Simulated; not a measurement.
Results of a calculation; reference values are marked as such.
Question: The mean radii <r> (bohr) of the occupied orbitals of an atom or ion are listed with their occupations. Level of theory: Dirac Kohn-Sham, PBE, spin-unpolarised, spherical densities, point nucleus (a radial shooting solver on a logarithmic mesh with Libxc functionals).

| orbital | occ. | <r> |
|---|---|---|
| 1s1/2 | 2 | 0.01278 |
| 2s1/2 | 2 | 0.05278 |
| 2p1/2 | 2 | 0.04251 |
| 2p3/2 | 4 | 0.05328 |
| 3s1/2 | 2 | 0.1364 |
| 3p1/2 | 2 | 0.1277 |
| 3p3/2 | 4 | 0.1461 |
| 3d3/2 | 4 | 0.1255 |
| 3d5/2 | 6 | 0.1309 |
| 4s1/2 | 2 | 0.2758 |
| 4p1/2 | 2 | 0.2709 |
| 4p3/2 | 4 | 0.2983 |
| 4d3/2 | 1.6 | 0.2850 |
| 4d5/2 | 2.4 | 0.2923 |

Name the element and its charge. Open shells, if any, are shared by 2j + 1.

Answer: Z = 96, curium, charge +56: Cm56+ in [Kr] 4d4. The 1s radius gives Z: for a bare nucleus <r> = (2 gamma + 1)/(2Z) with gamma = sqrt(1 - (Z/c)^2), 0.01264 bohr for Z = 96, and screening makes it slightly larger (0.01278 here). The occupations add up to 40, and the charge is Z minus that.

The calculation behind this took 0.08 s of wall time on one thread (processor not recorded).
